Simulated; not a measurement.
A set of 12 reactions (redistribution), with CCSD(T)/CBS values in kJ/mol:

```tsv
reaction	ΔE
`[CH2]1[GeH2][Se]1` + `[SiH3]O[AsH2]` → `[SiH3][GeH]1[CH2][Se]1` + `O[AsH2]`	61.1
`C[SiH2][SiH](Cl)Cl` + `O[SiH](O)C[SiH](F)F` → `O[SiH](O)C[SiH](Cl)Cl` + `C[SiH2][SiH](F)F`	11.1
`F[SiH](Cl)[SiH2][SiH3]` + `[SiH3][SiH2][SiH2][SiH2][GeH3]` → `[SiH3][SiH2][SiH2][SiH2][SiH2][SiH3]` + `F[SiH](Cl)[GeH3]`	-1.1
`C[Se][Al]([F])[F]` + `C[O][Ge]([CH3])([OH])[Cl]` → `C[O][Ge]([CH3])([Cl])[Se]C` + `[OH][Al]([F])[F]`	-41.4
`[OH][Ga]([F])[Cl]` + `[Cl][Mg][Br]` → `[F][Ga]([Cl])[Cl]` + `[OH][Mg][Br]`	24.2
`N[Si](F)(Cl)Br` + `CB(Cl)CF` → `N[Si](F)(Cl)Cl` + `CB(Br)CF`	-0.2
`[PH2][SnH2][SH]` + `C[SiH2]O[SiH2]F` → `C[SiH2][SnH2][SH]` + `F[SiH2]OP`	137.3
`[SiH3][SiH2][GeH2][GeH2][SiH2][GeH3]` + `[SiH3]N[SiH3]` → `[SiH3][NH][GeH3]` + `[SiH3][SiH2][GeH2][GeH2][SiH2][SiH3]`	62.0
`C=[CH][AlH][OH]` + `[OH][SnH2][Cl]` → `C=[CH][AlH][Cl]` + `[OH][SnH2][OH]`	36.8
`[SiH3]N[SiH2][SeH]` + `P[SiH2]Cl` → `P[SiH2][SeH]` + `[SiH3]N[SiH2]Cl`	-9.6
`O=CB[SiH3]` + `[AlH2][SiH2]O[SiH3]` → `O=CBO[SiH3]` + `[AlH2][SiH2][SiH3]`	-81.5
`CN[Si](F)(Cl)OC` + `NC([SiH3])S` → `CO[Si](N)(F)Cl` + `CNC([SiH3])S`	-13.7
```

Calculated with an electronic-structure code (gas phase, PBE0-D4/def2-TZVP geometries, no zero-point term in ΔE). CCSD(T)/CBS is the MP2 limit (def2-TZVPP, def2-QZVPP) plus CCSD(T) − MP2 in def2-TZVPP, frozen cores. This one scheme is used for every species. DFT in def2-TZVPP. B3LYP here is the variant with VWN-RPA as its local correlation; programs differ in this. def2 core potentials past Kr. For As, Br, Ga, Ge, Mg, Se, Sn outer-core shells are correlated without core-valence functions, which leaves a few kJ/mol of doubt a bond. Scalar relativity is left out up to krypton. One conformer a species, not always the lowest.

Q: Give the mean, mean absolute and largest difference (level minus CCSD(T)/CBS, kJ/mol) for: PBE-D4, r2SCAN-D4, PBE0-D4, B3LYP-D4, ωB97X-V, ωB97M-V, PBE, MP2/def2-TZVPP, CCSD/def2-TZVPP, CCSD(T)/def2-TZVPP, MP2/def2-QZVPP, SCS-MP2/def2-QZVPP, HF/CBS(def2), MP2/CBS(def2). (Estimate.)

A: The calculation gave: 
```tsv
level	mean	mean absolute	largest
PBE-D4	-2.5	4.2	-20.0
r2SCAN-D4	1.0	1.9	5.7
PBE0-D4	-1.5	3.3	-12.8
B3LYP-D4	0.3	2.0	4.7
ωB97X-V	0.4	2.2	6.3
ωB97M-V	0.7	1.9	-3.7
PBE	-1.4	4.8	-18.7
MP2/def2-TZVPP	0.1	1.8	-6.4
CCSD/def2-TZVPP	0.8	1.8	5.6
CCSD(T)/def2-TZVPP	0.0	1.2	2.9
MP2/def2-QZVPP	0.3	2.1	-6.7
SCS-MP2/def2-QZVPP	1.3	2.1	10.3
HF/CBS(def2)	6.9	7.2	31.3
MP2/CBS(def2)	0.1	2.1	-7.0
```

The largest T1 diagnostic in the set is 0.021, for `O=CB[SiH3]` (customary mark 0.02).

CCSD(T)/CBS is a level of theory with its own doubt, and the functionals carry their triple-zeta basis error, so these figures describe this set and don't rank the functionals.

Wall-clock times of runs on species here (3 to 20 atoms): PBE-D4/def2-TZVPP single point (48 runs), 1.1 to 14 s each on 2 to 6 threads, plus one NVIDIA H100 GPU for 9 of the runs; B97M-V/def2-TZVPP single point (36 runs), 2.6 to 24 s each on 2 to 6 threads, plus one NVIDIA H100 GPU for 5 of the runs; wB97M-V/def2-TZVPP single point (48 runs), 3.6 to 38 s each on 2 to 6 threads, plus one NVIDIA H100 GPU for 9 of the runs; PBE0-D4/def2-TZVP vibrational analysis (32 runs), 22 s to 20 min each on 2 to 4 threads, plus one NVIDIA H100 GPU for one of the runs. They ran on various AMD EPYC, Arm Neoverse and Intel Xeon processors (where recorded). Some hosts and some GPUs were shared, so the times are rough. The program was a development build.
